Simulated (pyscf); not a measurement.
## Routes from `[CH2]=[SiH][CH3]`

Candidate steps break at most two bonds and form at most two. Each was searched with GFN2-xTB (tblite) first. PySCF, gas phase, ωB97X-D3(BJ)/def2-SVP geometries. MP2 and CC: frozen core, UHF for open shells. ΔMP2 is the change of the MP2 total energy from the triple- to the quadruple-zeta basis. Energies: CCSD(T)/def2-TZVPP + ΔMP2(QZVPP), eV, from the reactant's lowest minimum found, singlet surface.

```
products                                     type   ΔE‡     ΔE  ΔG‡ 298 K  ΔG‡ 900 K  ν‡ (cm⁻¹)
---------------------------------  --------------  ----  -----  ---------  ---------  ---------
H₃C–Si:–CH₃ [singlet]              hydrogen shift  1.75  +0.09       1.69       1.72      1145i
cyclic C₂H₆Si (SMILES C1C[SiH2]1)   rearrangement  2.96  +0.03          –          –       765i
```

Plain bond fissions and candidates not yet searched are not listed, and one of them may be faster. Each barrier is that of the saddle found; lower ones may exist. At the saddle to the ring, the restricted solution is unstable towards spin polarisation, so biradical character is likely. That barrier is only a rough figure, and no free energies are given for it. The CCSD(T) − MP2 part came from the unnamed code, without density fitting, on the same reference. The largest closed-shell T1 diagnostic is 0.058, which may signal static correlation.
